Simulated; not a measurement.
A set of 12 reactions (hydrogenolysis), with CCSD(T)/CBS values in kJ/mol:

```
                                                     reaction     ΔE
                              `CCC(N)O` + H₂ → `CC(N)O` + CH₄  -68.0
        `C[SiH2][SiH2][TeH]` + H₂ → `[SiH3][TeH]` + `C[SiH3]`   -8.4
                      `[SiH3]B(S)SS` + H₂ → `[SiH3]BS` + `SS`   59.5
         `F[SiH](S)[O][GeH3]` + H₂ → `F[SiH2][O][GeH3]` + H₂S   45.7
                       `CB[SiH](C)S` + H₂ → `CB[SiH2]S` + CH₄  -27.2
              `N[SiH2][InH][F]` + H₂ → `[F][InH][SiH3]` + NH₃   22.0
                          `CCCCC(C)Cl` + H₂ → `CCCCCCl` + CH₄  -56.8
                        `CCCCC(C)Cl` + H₂ → `CC(C)Cl` + `CCC`  -58.8
`[NH2][Sn]([OH])([F])[SH]` + H₂ → `[NH2][SnH]([OH])[F]` + H₂S   48.2
         `C[B]([SiH3])[GaH2]` + H₂ → `[SiH3][BH][GaH2]` + CH₄  -25.7
           `C[SiH](Cl)[SiH2]F` + H₂ → `F[SiH3]` + `C[SiH2]Cl`  -29.7
             `C[B]([SiH3])[GaH2]` + H₂ → `C[BH][GaH2]` + SiH₄  -29.0
```

Gas-phase electronic energies from the program, PBE0-D4/def2-TZVP geometries. CCSD(T)/CBS is the MP2 limit (def2-TZVPP, def2-QZVPP) plus CCSD(T) − MP2 in def2-TZVPP, frozen cores. This one scheme is used for every species. Functionals use def2-TZVPP. Elements past krypton have def2 core potentials. For Ga, Ge, In, Sn, Te outer-core shells are correlated without core-valence functions, which leaves a few kJ/mol of doubt a bond. Scalar relativity is left out up to krypton. Each species was taken in one conformer, which may not be the lowest. Close contacts that the SMILES don't draw, and that count in the energies: S···B 2.12 Å in `CB[SiH](C)S`.

(1) Give the mean, mean absolute and largest difference (level minus CCSD(T)/CBS, kJ/mol) for: revPBE-D4, BLYP-D4, B97M-V, PBE0-D4, r2SCAN0-D4, CAM-B3LYP-D4, B2PLYP, r2SCAN, PBE0, BHLYP, LC-ωPBE, MP2/def2-SVP, CCSD(T)/def2-SVP, MP2/def2-TZVPP. (Best estimate.)

The largest T1 diagnostic in the set is 0.016, for `[F][InH][SiH3]` (customary mark 0.02).

CCSD(T)/CBS is a level of theory with its own doubt, and the functionals carry their triple-zeta basis error, so these figures describe this set and don't rank the functionals.

## Answers

(1) The calculation gave: 
```
           level   mean  mean absolute  largest
       revPBE-D4   11.4           11.4     25.3
         BLYP-D4    2.5            4.0     10.0
          B97M-V   -3.7            4.5     -8.9
         PBE0-D4    2.0            4.8     10.1
      r2SCAN0-D4   -0.5            2.2     -5.6
    CAM-B3LYP-D4   -7.4            7.4    -14.0
          B2PLYP   -8.8            8.8    -12.8
          r2SCAN    0.8            3.6      7.7
            PBE0   -5.1            6.0    -13.4
           BHLYP  -19.5           19.5    -34.4
         LC-ωPBE   -8.0            8.0    -14.0
    MP2/def2-SVP   -2.8            6.7    -13.1
CCSD(T)/def2-SVP   -8.5            8.6    -18.6
  MP2/def2-TZVPP    3.4            4.8     13.8
```

Wall-clock times of runs on species here (2 to 20 atoms): BLYP-D4/def2-TZVPP single point (31 runs), 0.1 to 4.3 s each on 2 to 4 threads, plus one NVIDIA H100 GPU for 2 of the runs; PBE0-D4/def2-TZVPP single point (31 runs), 0.05 to 4.9 s each on 2 to 4 threads, plus one NVIDIA H100 GPU for 2 of the runs; CAM-B3LYP-D4/def2-TZVPP single point (31 runs), 0.1 to 7.5 s each on 2 to 4 threads, plus one NVIDIA H100 GPU for 2 of the runs; r2SCAN0-D4/def2-TZVPP single point (31 runs), 0.15 to 12 s each on 2 to 4 threads, plus one NVIDIA H100 GPU for 2 of the runs; MP2/def2-QZVPP single point (22 runs), 6.5 to 37 s each on 2 to 4 threads, plus one NVIDIA H100 GPU for 2 of the runs; PBE0-D4/def2-TZVP vibrational analysis (29 runs), 0.15 s to 3.9 min each on 2 to 4 threads. They ran on various AMD EPYC, Arm Neoverse and Intel Xeon processors (where recorded). Some hosts and some GPUs were shared, and the program was a development build.
